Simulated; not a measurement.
Consider the ligand exchange at a B–C bond: `BC1BOCO1` + `[OH][Al]([OH])[F]` → `B[O][Al]([OH])[F]` + `B1COCO1`.

Calculated with an electronic-structure code (gas phase, PBE0-D4/def2-TZVP geometries, no zero-point term in ΔE). CBS: MP2 limit from def2 TZ/QZ plus the TZ coupled-cluster correction, frozen cores. Functionals use def2-TZVPP. Each species was taken in one conformer, which may not be the lowest.

**Question.** Is it downhill or uphill in electronic energy at CCSD(T)/CBS, and by how much? (Best estimate.)

**Answer.** Computed: Downhill: ΔE = -1.23 eV.

**Question.** What do these levels give: ωB97M-V, B2PLYP, r2SCAN, SCS-MP2/def2-TZVPP, CCSD/def2-TZVPP, HF/CBS(def2)? (An estimate is asked.)

**Answer.** The program gave: ωB97M-V -1.24, B2PLYP -1.30, r2SCAN -1.22, SCS-MP2/def2-TZVPP -1.29, CCSD/def2-TZVPP -1.29, HF/CBS(def2) -1.49 eV.

Largest T1 diagnostic among the species: 0.014.

From PBE to PBE0 (25 % exact exchange), in def2-TZVPP and without D4, ΔE moves by −0.05 eV. In def2-TZVPP, CCSD(T) changes the Hartree–Fock value by +0.22 eV (the triples alone add +0.03 eV) and MP2 changes it by +0.23 eV.

Wall-clock times of runs on species here: PBE0-D4/def2-TZVP vibrational analysis (3 runs), 79 s to 2.1 min each. They ran on 2 threads of Arm Neoverse V1 or Intel Xeon Platinum 8488C (where recorded). Some shared hosts; development build.
